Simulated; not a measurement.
Consider the redistribution: `[NH2][Sn]([NH2])([NH2])[NH2]` + `[CH3][Nb](=[NH])([F])[F]` → `[NH2][Sn]([NH2])([NH2])[F]` + `[CH3][Nb](=[NH])([NH2])[F]`.

Program: an electronic-structure code. Geometries: PBE0-D4/def2-TZVP. ΔE: electronic, gas phase. CCSD(T)/CBS is the MP2 limit (def2-TZVPP, def2-QZVPP) plus CCSD(T) − MP2 in def2-TZVPP, frozen cores. DFT in def2-TZVPP. B3LYP here is the variant with VWN-RPA as its local correlation; programs differ in this. HSE06 is defined as in plane-wave codes. def2 core potentials past Kr. For Nb, Sn outer-core shells are correlated without core-valence functions, which leaves a few kJ/mol of doubt a bond. Each species was taken in one conformer, which may not be the lowest.

```tsv
level	ΔE (kcal/mol)	difference from CCSD(T)/CBS
LDA (SPW92)	2.8	0.7
PBE-D4	2.8	0.7
BLYP-D4	2.3	0.2
r2SCAN-D4	3.3	1.2
B97M-V	2.8	0.7
PBE0-D4	2.9	0.8
B3LYP-D4	2.4	0.3
r2SCANh-D4	3.2	1.1
r2SCAN0-D4	3.2	1.1
HSE06-D4	2.9	0.8
BHLYP-D4	2.7	0.6
CAM-B3LYP-D4	2.9	0.8
ωB97X-V	3.5	1.4
ωB97M-V	3.2	1.1
B2PLYP	2.9	0.8
PBE-QIDH	3.3	1.2
PBE	2.8	0.7
revPBE	2.9	0.8
BLYP	2.3	0.2
r2SCAN	3.3	1.2
PBE0	2.9	0.8
r2SCANh	3.2	1.1
HSE06	2.9	0.8
BHLYP	2.7	0.6
CAM-B3LYP	2.9	0.8
LC-ωPBE	3.9	1.8
RPA@PBE/def2-TZVPP	4.2	2.1
HF/def2-SVP	1.6	-0.5
CCSD/def2-SVP	1.2	-0.9
HF/def2-TZVPP	3.2	1.1
MP2/def2-TZVPP	3.5	1.4
SCS-MP2/def2-TZVPP	3.7	1.6
CCSD/def2-TZVPP	3.8	1.7
CCSD(T)/def2-TZVPP	3.6	1.5
HF/def2-QZVPP	2.8	0.7
MP2/def2-QZVPP	2.4	0.3
SCS-MP2/def2-QZVPP	2.7	0.6
HF/CBS(def2)	2.7	0.6
MP2/CBS(def2)	2.0	-0.1
CCSD/CBS(def2)	2.3	0.2
CCSD(T)/CBS	2.1	0
```

Problem. What do rigid-rotor, harmonic-oscillator terms from PBE0-D4/def2-TZVP frequencies (298.15 K, 1 bar) make of the CCSD(T)/CBS value? (Estimate.)

Solution. Computed: ΔZPE = -0.2 kcal/mol, ΔH = +2.0 kcal/mol, ΔS = 7 J/(mol·K), ΔG = +1.5 kcal/mol.

Largest T1 diagnostic among the species: 0.020, so the coupled-cluster value is less sure than usual.

Leaving LDA and LC-ωPBE aside and taking each functional with its dispersion term where it has one, the values spread over 1.2 kcal/mol, from BLYP-D4 to ωB97X-V. At CCSD(T), def2-SVP lies −1.0 kcal/mol from the extrapolated value and def2-TZVPP +1.5 kcal/mol.

CCSD(T)/CBS has its own doubt, a few kJ/mol and more with outer-core shells, so smaller differences from it don't rank the levels.

Wall-clock times of runs on species here (9 to 13 atoms): PBE-D4/def2-TZVPP single point (4 runs), 2 to 7 s each on 2 to 4 threads, plus one NVIDIA H100 GPU for one of the runs; B3LYP-D4/def2-TZVPP single point (4 runs), 3.5 to 6 s each on 2 to 4 threads, plus one NVIDIA H100 GPU for one of the runs; B97M-V/def2-TZVPP single point (4 runs), 7 to 12 s each on 2 to 4 threads, plus one NVIDIA H100 GPU for one of the runs; CCSD(T)/def2-TZVPP single point (4 runs), 14 s to 6.6 min each on 2 to 4 threads, plus one NVIDIA H100 GPU for one of the runs. They ran on various AMD EPYC, Arm Neoverse and Intel Xeon processors. The hosts and some GPUs were shared, so the times are rough. The program was a development build.
